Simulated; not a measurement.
Results of a calculation; reference values are marked as such.
Species: the francium ion Fr53+. Configuration: [Ar] 3d10 4s2 4p4. Code: a radial shooting solver on a logarithmic mesh with Libxc functionals. Model: non-relativistic Kohn-Sham, LB94 model potential, spin-polarised, spherical densities, point nucleus; open shells are filled with parallel spins first (spin-orbit coupling, left out, can overturn this in heavy ions); relativity is left out, which matters for an element this heavy.

Normalised radial functions P(r) = r R(r), r in bohr:

r,3d down,4s up,4p up
0.00134,0.0001,0.1842,0.0069
0.001905,0.0002,0.2488,0.0136
0.002731,0.0007,0.3303,0.0270
0.003914,0.0020,0.4229,0.0526
0.00561,0.0056,0.5116,0.1003
0.008042,0.0153,0.5636,0.1848
0.01143,0.0399,0.5252,0.3202
0.01639,0.1022,0.3239,0.5225
0.02349,0.2471,-0.0847,0.7606
0.03367,0.5505,-0.6116,0.9154
0.04826,1.0960,-0.9158,0.7478
0.06862,1.8486,-0.5213,0.0592
0.09836,2.5539,0.6138,-0.9486
0.141,2.6423,1.3096,-1.2288
0.2021,1.8418,0.1400,0.1130
0.2896,0.7364,-1.7796,1.8377
0.4151,0.1345,-1.7813,1.7323
0.5903,0.0087,-0.5690,0.5613
0.8461,0.0001,-0.0471,0.0491

3d down: eigenvalue -5831.1 eV, 0 radial nodes, <r> = 0.147 bohr, 90 % of the charge inside 0.225 bohr. 4s up: eigenvalue -3245.8 eV, 3 radial nodes at r = 0.0221, 0.0822, 0.207 bohr, <r> = 0.346 bohr, 90 % of the charge inside 0.487 bohr. 4p up: eigenvalue -3137.3 eV, 2 radial nodes at r = 0.0701, 0.198 bohr, <r> = 0.341 bohr, 90 % of the charge inside 0.484 bohr.

Cost: the calculation behind this took 0.15 s (wall time) on one thread (processor not recorded).
